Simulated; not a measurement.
Relaxations of different proposals for one formula. Pb2Br2. Multiplicity 1 throughout.

The numbers are results of PBE0-D3(BJ)/def2-TZVP with def2 ECPs, restricted, not measurements.

```csv
,start,first stationary point,final structure,point group,ΔE (kcal/mol)
A,twisted,minimum,"three-dimensional, 5 bonds (2 Br with 2 neighbours, 2 Pb with 3 neighbours)",C2v,0.0
B,"two intended bridges, folded",minimum,"three-dimensional, 5 bonds (2 Br with 2 neighbours, 2 Pb with 3 neighbours)",C2v,0.0
C,"both ligands on one centre, atom Pb1",very flat minimum,"network as at the start; planar, 3 bonds (2 Br with 1 neighbour, 1 Pb with 1 neighbour, 1 Pb with 3 neighbours)",C2v,48.2
D,one intended bridge,minimum,"three-dimensional, 5 bonds (2 Br with 2 neighbours, 2 Pb with 3 neighbours)",C2v,0.0
E,trans-bent,first-order saddle (C2h; mode on Br),"three-dimensional, 5 bonds (2 Br with 2 neighbours, 2 Pb with 3 neighbours)",C2v,0.0
```

A symmetric start tends to keep its symmetry and may stop on a saddle point; such points were followed down their imaginary modes. ΔE is the electronic energy of the final structure above the lowest one found. Bonds are judged by distance (1.2 times the sum of covalent radii, 1.32 for bridging hydrogen, 1.5 where pieces are held stiffly; atoms across a flat four-ring of two O, N, S or halogen bridges, and doubly bridged s-block atoms, are not joined). These are local relaxations, not a global search.
Spin–orbit coupling is left out, which matters for heavy atoms.
D: The run left the plane of its flat start without a push: numerical noise or an electronic solution of lower symmetry broke it.
